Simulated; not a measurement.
Reaction (formal exchange of groups at the Sn–S bond): `CS[S][SnH3]` + `C[SiH](O)S` → `C[SiH](O)[SnH3]` + `CSSS`

Gas-phase electronic energies from the program, PBE0-D4/def2-TZVP geometries. CBS: MP2 limit from def2 TZ/QZ plus the TZ coupled-cluster correction, frozen cores. Functionals use def2-TZVPP. B3LYP here is the variant with VWN-RPA as its local correlation; programs differ in this. def2 core potentials past Kr. For Sn outer-core shells are correlated without core-valence functions, which leaves a few kJ/mol of doubt a bond. One conformer a species, not always the lowest.

`CS[S][SnH3]`:

```xyz
10

C     0.023   -1.901    0.672
S    -1.309   -1.060   -0.200
S    -0.300   -0.082   -1.700
Sn    0.121    1.991   -0.531
H     0.721   -1.185    1.106
H    -0.453   -2.470    1.475
H     0.548   -2.584    0.006
H    -1.377    2.740   -0.227
H     0.910    1.598    0.930
H     1.116    2.953   -1.532
```

`C[SiH](O)S`:

Z-matrix (Å, degrees):
```
C
Si 1 1.852
H 1 1.092 2 110.6
H 1 1.093 2 110.2 3 120.2
H 1 1.092 2 110.7 3 -120.3
O 2 1.646 1 105.8 3 -177.6
S 2 2.141 1 113.0 3 59.5
H 2 1.487 1 112.4 3 -55.4
H 6 0.959 2 116.8 1 -171.3
H 7 1.345 2 94.6 1 54.7
```

`C[SiH](O)[SnH3]`:

Z-matrix (Å, degrees):
```
C
Si 1 1.867
H 1 1.093 2 111.7
H 1 1.094 2 110.2 3 -119.8
H 1 1.093 2 110.4 3 120.7
O 2 1.655 1 112.2 3 -64.7
Sn 2 2.578 1 109.9 3 58.9
H 2 1.486 1 109.7 3 179.5
H 6 0.958 2 117.8 1 69.7
H 7 1.709 2 112.8 1 169.0
H 7 1.715 2 110.4 1 -71.4
H 7 1.711 2 112.0 1 47.5
```

`CSSS`:

Z-matrix (Å, degrees):
```
C
S 1 1.801
H 1 1.089 2 110.8
H 1 1.092 2 106.4 3 -119.0
H 1 1.090 2 110.2 3 122.8
S 2 2.030 1 102.8 3 -58.1
S 6 2.056 2 107.7 1 -80.3
H 7 1.347 6 98.3 2 -85.2
```

```json
{"level": "PBE-D4", "ΔE (kJ/mol)": "116.1"}
{"level": "ωB97X-V", "ΔE (kJ/mol)": "138.8"}
{"level": "ωB97M-V", "ΔE (kJ/mol)": "139.1"}
{"level": "B3LYP", "ΔE (kJ/mol)": "126.4"}
```

Question: What does CCSD(T)/CBS give? (Best estimate.)

Answer: Computed: +140.6 kJ/mol. The listed levels differ from it by -24.5, -1.8, -1.5, -14.2 kJ/mol.

Largest T1 diagnostic among the species: 0.014.

From PBE to PBE0 (25 % exact exchange), in def2-TZVPP and without D4, ΔE moves by +12.6 kJ/mol. In def2-TZVPP, CCSD(T) changes the Hartree–Fock value by −13.8 kJ/mol (the triples alone add −1.9 kJ/mol) and MP2 changes it by −7.4 kJ/mol.

CCSD(T)/CBS has its own doubt, a few kJ/mol and more with outer-core shells, so smaller differences from it don't rank the levels.

Wall times of runs on species here (8 to 12 atoms): PBE-D4/def2-TZVPP single point (4 runs), 2.9 to 3.4 s each; PBE0-D4/def2-TZVPP single point (4 runs), 3.7 to 4.5 s each; B97M-V/def2-TZVPP single point (3 runs), 8 to 12 s each; wB97M-V/def2-TZVPP single point (4 runs), 12 to 15 s each; CCSD(T)/def2-TZVPP single point (4 runs), 91 s to 4.8 min each; PBE0-D4/def2-TZVP vibrational analysis (3 runs), 2.3 to 2.7 min each. They ran on 2 to 4 threads of various Arm Neoverse and Intel Xeon processors. The hosts were shared with other jobs. The program was a development build.
